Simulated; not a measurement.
CH4Cl2Si, SMILES `C[SiH](Cl)Cl`. The species carries charge 0 and has multiplicity 1.

Cartesian coordinates in Å:
```
C 0.7238 0.1445 -0.7215
Si -0.5833 -0.2363 0.5268
Cl -2.1836 1.0156 0.2618
Cl 0.1605 0.0345 2.4168
H 1.5811 -0.5182 -0.5814
H 0.3310 0.0039 -1.7313
H 1.0603 1.1778 -0.6180
H -1.0898 -1.6218 0.4469
```

**Question.** What are the harmonic wavenumbers in cm⁻¹ at PBE0-D4/def2-TZVP (finite differences of forces, unscaled)? (Estimate.)

**Answer.** Computed: 163, 176, 188, 246, 501, 570, 679, 746, 760, 849, 894, 1279, 1440, 1442, 2261, 3054, 3144, 3150.

**Question.** Is this a minimum?

**Answer.** Yes, all 18 modes are real.

**Question.** Give the ideal-gas thermochemistry at 298.15 K and 1 bar (rigid rotor, harmonic oscillator; point group Cs, symmetry number 1).

**Answer.** Zero-point energy 128.9 kJ/mol; H(298) − E = 147.0 kJ/mol; entropy 329.5 J/(mol·K), of which translation 168.0, rotation 114.3, vibration 47.1; G(298) − E = 48.8 kJ/mol.

**Question.** Rotational constants (cm⁻¹)?

**Answer.** 0.1436, 0.07936, 0.05588.

Wall-clock times of runs on this molecule (8 atoms): PBE0-D4/def2-TZVP relaxation, 21 s; PBE0-D4/def2-TZVP vibrational analysis, 1.9 min. They ran on 2 threads (processor not recorded). The program was a development build.
